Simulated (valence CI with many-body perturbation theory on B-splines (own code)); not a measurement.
## Forbidden lines of Th⁶⁶⁺

Method: valence CI with perturbative core correlation (CI+MBPT): six valence electrons over a frozen Dirac-Fock core [Ar], a basis of 7 s, 7 p, 8 d, 6 f, 4 g, 1 h functions for each j, with the one-electron correlation potential Σ1 (screened to all orders), the two-electron term Σ2, the three-electron term Σ3, Breit, model QED; selected single and double excitations, second order for the rest, scaled by the run's own slope (own B-spline code, finite nucleus).

The last digits are not significant, and no measured levels were compared; by estimate large intervals hold to a few tenths of a per cent, small ones and those within an open d or f shell to about a per cent. Core correlation moves these levels by up to 13000 cm⁻¹, and in measured spectra 5 to 20 % of such shifts remained as error; rates that hang on mixing are uncertain with them. Among the levels kept, up to 820 cm⁻¹ of a level comes from second order outside the variational space, and about a tenth of that is noise between levels of different J, which matters for small intervals. The list stops below the first excitations out of the core. Only levels of the ground parity were solved; by the run's estimate the other parity begins above the list, which can be wrong where configurations are misplaced.

Lines 1 to 24 of 24 in falling wavelength, among levels below 336.96 eV, chosen from the decays that carry over 1 % of a level's rate. Wavelengths and rates use the calculated energies. Electric multipoles are in the length gauge with retardation, E1 and E2 with the static RPA response of the core. M1 uses the relativistic operator with retardation. Weak lines are less certain than strong ones. Lines between different terms over intervals too small for the method are left out, as are lines whose strength nearly cancels. The highest levels of a list are the least certain. Branching is blank where the lifetime is uncertain.

Levels are named by their leading jj configuration (3d3/2^4 stands for four electrons in 3d with j = 3/2), which in mixed levels can hold well under half, so a name can repeat and another be missing. Letters in brackets count levels of one name in rising energy.

```csv
λ vac (nm),Upper,Lower,Type,A (s⁻¹),Branch %
113.3,(3d3/2^4 3d5/2^2) J=2,(3d3/2^4 3d5/2^2) J=4,E2,5.11e-02,100.0
48.12,(3d3/2^3 3d5/2^3) J=0,(3d3/2^3 3d5/2^3) J=1 [a],M1,1.04e+05,
47.34,(3d3/2^4 3d5/2^2) J=0,(3d3/2^4 3d5/2^2) J=2,E2,1.54e+01,100.0
40.66,(3d3/2^3 3d5/2^3) J=4 [b],(3d3/2^3 3d5/2^3) J=5,M1,1.67e+04,2.9
31.06,(3d3/2^3 3d5/2^3) J=4 [b],(3d3/2^3 3d5/2^3) J=4 [a],M1,4.13e+04,7.2
28.99,(3d3/2^3 3d5/2^3) J=2 [b],(3d3/2^3 3d5/2^3) J=3 [a],M1,8.44e+04,2.0
8.917,(3d3/2^3 3d5/2^3) J=1 [a],(3d3/2^4 3d5/2^2) J=0,M1,9.62e+06,13.3
7.825,(3d3/2^3 3d5/2^3) J=3 [a],(3d3/2^4 3d5/2^2) J=2,M1,1.63e+07,25.9
7.504,(3d3/2^3 3d5/2^3) J=1 [a],(3d3/2^4 3d5/2^2) J=2,M1,6.28e+07,86.7
7.320,(3d3/2^3 3d5/2^3) J=3 [a],(3d3/2^4 3d5/2^2) J=4,M1,4.66e+07,74.1
7.315,(3d3/2^3 3d5/2^3) J=4 [a],(3d3/2^4 3d5/2^2) J=4,M1,5.40e+07,100.0
7.110,(3d3/2^3 3d5/2^3) J=1 [b],(3d3/2^4 3d5/2^2) J=0,M1,2.47e+07,93.1
6.955,(3d3/2^3 3d5/2^3) J=6,(3d3/2^4 3d5/2^2) J=4,E2,1.82e+03,100.0
6.954,(3d3/2^3 3d5/2^3) J=2 [a],(3d3/2^4 3d5/2^2) J=2,M1,3.37e+07,99.9
6.930,(3d3/2^3 3d5/2^3) J=5,(3d3/2^4 3d5/2^2) J=4,M1,1.15e+07,99.8
6.884,(3d3/2^3 3d5/2^3) J=3 [b],(3d3/2^4 3d5/2^2) J=2,M1,5.41e+06,28.6
6.491,(3d3/2^3 3d5/2^3) J=0,(3d3/2^4 3d5/2^2) J=2,E2,7.42e+04,
6.490,(3d3/2^3 3d5/2^3) J=3 [b],(3d3/2^4 3d5/2^2) J=4,M1,1.34e+07,71.0
6.182,(3d3/2^3 3d5/2^3) J=1 [b],(3d3/2^4 3d5/2^2) J=2,M1,1.73e+06,6.5
6.164,(3d3/2^3 3d5/2^3) J=3 [c],(3d3/2^4 3d5/2^2) J=2,M1,7.47e+06,57.1
6.162,(3d3/2^3 3d5/2^3) J=2 [b],(3d3/2^4 3d5/2^2) J=2,M1,4.10e+06,96.2
5.921,(3d3/2^3 3d5/2^3) J=4 [b],(3d3/2^4 3d5/2^2) J=4,M1,4.87e+05,85.4
5.921,(3d3/2^3 3d5/2^3) J=4 [b],(3d3/2^4 3d5/2^2) J=4,E2,1.67e+04,2.9
5.846,(3d3/2^3 3d5/2^3) J=3 [c],(3d3/2^4 3d5/2^2) J=4,M1,5.57e+06,42.6
```

Time and hardware: the run behind this took 2.8 min of wall time on one thread of Intel Xeon at 2.3 GHz. The host was shared with other jobs, which can slow a run.
